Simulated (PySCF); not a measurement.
C4H4F2O2, SMILES FC(F)C1OC(=C)O1.

The structure is a stationary point at PBE-D3(BJ)/def2-SVP. This is a generated structure with no PubChem entry under its InChIKey; it may be hypothetical. Other conformers were not sampled.

Computed with PBE-D3(BJ)/def2-SVP in PySCF 2.14.0.

No scaling factor is applied to the harmonic values.

Give all harmonic wavenumbers and intensities. (An estimate is asked for; the answer gives what the named calculation found.)


| mode | ν (cm⁻¹) | IR (km/mol) | moving atoms (share of kinetic energy) |
|---|---|---|---|
| 1 | 75 | 1.4 | F 56 %, C 20 %, O 16 %, H 8 % |
| 2 | 97 | 0.1 | C 45 %, O 29 %, F 14 %, H 13 % |
| 3 | 171 | 0.3 | O 47 %, F 45 % |
| 4 | 341 | 0.9 | F 54 %, O 23 %, C 21 % |
| 5 | 347 | 1.1 | H 31 %, C 29 %, O 26 %, F 14 % |
| 6 | 400 | 33.2 | C 60 %, H 20 %, F 12 % |
| 7 | 492 | 0.0 | O 40 %, F 27 %, C 19 %, H 13 % |
| 8 | 568 | 3.2 | F 77 %, C 20 % |
| 9 | 619 | 0.0 | H 95 % |
| 10 | 633 | 0.1 | C 62 %, O 19 %, H 18 % |
| 11 | 694 | 78.4 | H 64 %, C 35 % |
| 12 | 801 | 25.6 | C 50 %, O 36 %, H 13 % |
| 13 | 860 | 16.6 | H 52 %, O 24 %, C 24 % |
| 14 | 982 | 5.0 | C 48 %, O 42 %, H 9 % |
| 15 | 998 | 93.1 | O 85 %, C 11 % |
| 16 | 1071 | 41.2 | C 70 %, O 20 % |
| 17 | 1106 | 112.6 | C 52 %, F 28 %, H 18 % |
| 18 | 1111 | 255.6 | C 59 %, F 29 %, O 8 % |
| 19 | 1130 | 0.5 | H 45 %, C 42 % |
| 20 | 1131 | 98.1 | H 52 %, C 38 % |
| 21 | 1263 | 51.6 | H 77 %, C 21 % |
| 22 | 1288 | 73.7 | C 45 %, H 40 %, O 14 % |
| 23 | 1326 | 0.1 | H 84 %, C 14 % |
| 24 | 1332 | 3.2 | H 71 %, C 25 % |
| 25 | 1402 | 2.7 | C 50 %, H 48 % |
| 26 | 1763 | 414.9 | C 95 % |
| 27 | 2977 | 28.9 | H 92 %, C 8 % |
| 28 | 2998 | 46.7 | H 92 %, C 8 % |
| 29 | 3132 | 15.4 | H 95 % |
| 30 | 3243 | 1.5 | H 89 %, C 11 % |
